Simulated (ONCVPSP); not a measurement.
Pu (Z = 94): one change to an ONCV potential, before and after

ONCVPSP 4.0.1 input, shortened (lines: element, Z, core and valence counts, functional; n l f; lmax; l rc ep ncon nbas qcut; lloc lpopt rc5 dvloc0; l nproj debl; icmod fcfact rcfact), PBE, scalar-relativistic:

```
  Pu 94.00   13    4        4      upf
    1    0    2.00
    2    0    2.00
    2    1    6.00
    3    0    2.00
    3    1    6.00
    3    2   10.00
    4    0    2.00
    4    1    6.00
    4    2   10.00
    4    3   14.00
    5    0    2.00
    5    1    6.00
    5    2   10.00
    5    3    6.00
    6    0    2.00
    6    1    6.00
    7    0    2.00
    3
    0    2.30    0.00    4    7    4.10
    1    2.70    0.00    4    7    4.70
    2    2.65    0.02    4    9    3.10
    3    1.60    0.00    3    8    9.60
    4    1    1.55    0.00
    0    2    3.00
    1    2    1.10
    2    2    2.60
    3    2    3.50
    0    0.00    0.00
```

In the d channel the program set the typed energies aside and used 0.050, 2.650 Ha.

Change: s: qcut 5.3.

Cutoffs: the cutoffs (Ha) at which the residual kinetic energy of the hardest occupied pseudo-wave falls to 1 and 0.1 mHa per electron; they do not see the model core or the augmentation charge, which bear on the density cutoff. Errors are all-electron minus pseudo energies relative to the spin-unpolarised reference configuration.

Question: Predict the effect on cutoff, ghosts and configuration errors.

Answer: The potential gets neither clearly harder nor softer (38 Ha and 43 Ha → 38 Ha and 43 Ha); the f channel sets the loose cutoff, while the largest relative change is in s, which becomes harder; of the 3 tests that both files solve, the error grows in 1 and shrinks in 1 by more than 15 % and 0.3 meV (median size 7.8 → 9.4 meV); neither file shows a bound ghost.

| quantity | base | changed |
| --- | --- | --- |
| cutoff, loose | 38 Ha | 38 Ha |
| cutoff, tight | 43 Ha | 43 Ha |
| loose cutoff by channel | s 7.5 Ha, p 5.0 Ha, f 38 Ha | s 10 Ha, p 5.0 Ha, f 38 Ha |
| bound ghosts | none | none |
| GHOST(+) flags under 300 eV | s at 66.8 eV | s at 79.4 eV |
| tests with a reliable result | 3 of 4 | 3 of 4 |
| error for 5f6 6s2 6p6 7s1, meV [ΔE 6.33 eV] | -3.5 | -3.8 |
| error for 5f6 6s2 6p6 7s0, meV [ΔE 18.05 eV] | -7.8 | -9.4 |
| error for 5f6 6s2 6p6 6d1 7s0, meV [ΔE 8.53 eV] | -13 | -11 |
| s: phases at 2.34 bohr within 0.05 rad from the reference energy up to (Ha; the scan ends near 5) | 2.0 | 2.7 |
| p: phases at 2.75 bohr within 0.05 rad from the reference energy up to (Ha; the scan ends near 5) | 3.2 | 3.2 |
| d: phases at 2.70 bohr within 0.05 rad from the reference energy up to (Ha; the scan ends near 5) | to the end of the scan | to the end of the scan |
| f: phases at 1.62 bohr within 0.05 rad from the reference energy up to (Ha; the scan ends near 5) | to the end of the scan | to the end of the scan |

The phases are scanned on a grid, which can step over a narrow ghost, so a range of agreement may be shorter than given.

Cost: of two timed runs behind this, the shorter took 8 s of wall time and the longer 8.4 s, on one thread (processor not recorded).
